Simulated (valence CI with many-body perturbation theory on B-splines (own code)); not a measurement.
Og113+: calculated level list

Computed by configuration interaction combined with many-body perturbation theory (CI+MBPT): three valence electrons over a frozen Dirac-Fock core [He], radial functions for each j: 11 s, 11 p, 10 d, 8 f, 5 g, 2 h, with the one-electron correlation potential Σ1 (screened to all orders), the two-electron term Σ2, the three-electron term Σ3, Breit, model QED; selected single and double excitations, second order for the rest, scaled by the run's own slope (own B-spline code, finite nucleus).

No measured spectrum was set against this ion. As an estimate, large intervals hold to a few tenths of a per cent, small ones and those within an open d or f shell to about a per cent. The start configuration was taken from a lighter ion of the sequence.

Levels 181 to 225 of 243, with energies above the lowest level, (2s^2 2p1/2) J=1/2. "Leading %" is the weight of the configuration and term that name the level; weights of strongly mixed levels are sums over their largest components and can fall short. In the jj column 3d3/2^4 stands for four electrons in 3d with j = 3/2.

```
No.  Configuration  Term     J  E (× 10³ cm⁻¹)  Leading %   Second component                 Leading jj      g
181       2s.2p.6p    2P   1/2          462920         44   22 % 2s.2p.6p 2S     2s 2p1/2 6p3/2 (100 %)  1.425
182         2s2.6f   2F°   7/2          462950         95                             2s^2 6f7/2 (95 %)  1.133
183         2s2.6g    2G   7/2          462950         95                             2s^2 6g7/2 (95 %)  0.879
184       2s.2p.6d   2F°   5/2          462960         40  34 % 2s.2p.6d 4F°     2s 2p1/2 6d3/2 (100 %)  0.944
185       2s.2p.6d   2D°   3/2          462980         29  23 % 2s.2p.6d 4F°     2s 2p1/2 6d3/2 (100 %)  0.940
186       2s.2p.6d   4D°   1/2          462990         50  44 % 2s.2p.6d 2P°     2s 2p1/2 6d3/2 (100 %)  0.533
187       2s.2p.3d   2D°   3/2          463100         34    22 % 2p2.3p 2D°      2s 2p3/2 3d3/2 (56 %)  0.922
188         2p2.3p   4P°   5/2          463190         25  24 % 2s.2p.3d 2F°   2p1/2 2p3/2 3p3/2 (58 %)  1.171
189         2s2.6h   2H°   9/2          463190         95                             2s^2 6h9/2 (95 %)  0.899
190         2s2.6g    2G   9/2          463190         95                             2s^2 6g9/2 (95 %)  1.102
191         2p2.3p   2F°   7/2          463220         66    33 % 2p2.3p 4D°   2p1/2 2p3/2 3p3/2 (99 %)  1.154
192         2p2.3p   2P°   1/2          463220         36    25 % 2p2.3p 4P°   2p1/2 2p3/2 3p3/2 (87 %)  1.389
193       2s.2p.3d   2F°   5/2          463250         32    26 % 2p2.3p 4D°      2s 2p3/2 3d3/2 (52 %)  1.092
194         2p2.3p   2D°   3/2          463350         29  26 % 2s.2p.3d 2D°   2p1/2 2p3/2 3p3/2 (56 %)  0.944
195         2s2.6h   2H°  11/2          463350         95                            2s^2 6h11/2 (95 %)  1.081
196       2s.2p.3d   2P°   1/2          463420         57  18 % 2s.2p.3d 4D°      2s 2p3/2 3d3/2 (85 %)  0.724
197       2s.2p.6d   4D°   5/2          463610         25  23 % 2s.2p.6d 2F°      2s 2p1/2 6d5/2 (94 %)  1.194
198       2s.2p.6f    4G   5/2          463610         39   19 % 2s.2p.6f 2D      2s 2p1/2 6f5/2 (96 %)  0.863
199         2p2.3p   4S°   3/2          463720         35    19 % 2p2.3p 2D°   2p1/2 2p3/2 3p3/2 (95 %)  1.404
200         2p2.3p   2D°   5/2          463740         59    12 % 2p2.3p 2F°   2p1/2 2p3/2 3p3/2 (86 %)  1.134
201       2s.2p.6f    2G   7/2          463840         25   23 % 2s.2p.6f 4G      2s 2p1/2 6f5/2 (80 %)  0.936
202       2s.2p.6d   2F°   7/2          463870         44  34 % 2s.2p.6d 4F°     2s 2p1/2 6d5/2 (100 %)  1.185
203       2s.2p.6f    4G   5/2          463880         32   30 % 2s.2p.6f 2F      2s 2p1/2 6f5/2 (95 %)  0.872
204       2s.2p.6d   2P°   3/2          463890         38  27 % 2s.2p.6d 2D°      2s 2p1/2 6d5/2 (96 %)  1.202
205       2s.2p.6f    4F   3/2          463890         43   42 % 2s.2p.6f 2D      2s 2p1/2 6f5/2 (96 %)  0.729
206       2s.2p.6d   2F°   5/2          463890         31  28 % 2s.2p.6d 2D°      2s 2p1/2 6d5/2 (94 %)  1.149
207         2p2.3d    2F   5/2          464010         45     41 % 2p2.3d 4F   2p1/2 2p3/2 3d3/2 (97 %)  0.882
208       2s.2p.6f    4F   7/2          464040         26   22 % 2s.2p.6f 4D      2s 2p1/2 6f7/2 (98 %)  1.129
209       2s.2p.6g   4H°   7/2          464040         41  19 % 2s.2p.6g 4G°     2s 2p1/2 6g7/2 (100 %)  0.879
210         2p2.3d    4F   3/2          464080         41     25 % 2p2.3d 2P   2p1/2 2p3/2 3d3/2 (96 %)  0.902
211         2p2.3d    2G   7/2          464140         46     19 % 2p2.3d 2F   2p1/2 2p3/2 3d3/2 (78 %)  0.945
212         2p2.3p   2P°   1/2          464200         86     9 % 2p2.3p 4D°   2p1/2 2p3/2 3p3/2 (98 %)  0.495
213         2p2.3d    4D   1/2          464240         68     17 % 2p2.3d 2P  2p1/2 2p3/2 3d3/2 (100 %)  0.471
214         2p2.3d    2D   5/2          464270         23     15 % 2p2.3d 2F   2p1/2 2p3/2 3d3/2 (68 %)  1.101
215       2s.2p.6h    4I   9/2          464280         39   20 % 2s.2p.6h 4H     2s 2p1/2 6h9/2 (100 %)  0.899
216       2s.2p.6g   4F°   9/2          464280         26  24 % 2s.2p.6g 4G°     2s 2p1/2 6g9/2 (100 %)  1.102
217         2p2.3d    2D   3/2          464300         48     20 % 2p2.3d 2P  2p1/2 2p3/2 3d3/2 (100 %)  1.008
218       2s.2p.6f    2G   9/2          464310         44   31 % 2s.2p.6f 4G     2s 2p1/2 6f7/2 (100 %)  1.142
219       2s.2p.6f    2F   7/2          464310         31   30 % 2s.2p.6f 4D      2s 2p1/2 6f7/2 (99 %)  1.127
220       2s.2p.6g   2H°   9/2          464310         43  29 % 2s.2p.6g 4H°     2s 2p1/2 6g7/2 (100 %)  0.944
221       2s.2p.6g   4H°   7/2          464310         32  32 % 2s.2p.6g 2G°     2s 2p1/2 6g7/2 (100 %)  0.897
222       2s.2p.6g   2F°   5/2          464310         44  42 % 2s.2p.6g 4G°     2s 2p1/2 6g7/2 (100 %)  0.795
223       2s.2p.6f    2D   5/2          464320         34   21 % 2s.2p.6f 2F      2s 2p1/2 6f7/2 (73 %)  1.098
224       2s.2p.6h    4G  11/2          464440         27   24 % 2s.2p.6h 4H    2s 2p1/2 6h11/2 (100 %)  1.081
225         2p2.3d    2P   1/2          464500         39     26 % 2p2.3d 2S  2p1/2 2p3/2 3d3/2 (100 %)  1.197
```

Where two levels of one J and parity lie close, their mixing, g and order are uncertain.

Time and hardware: the run behind this took 2 min of wall time on one thread of Arm Neoverse V1. The host was shared, so the time is rough.
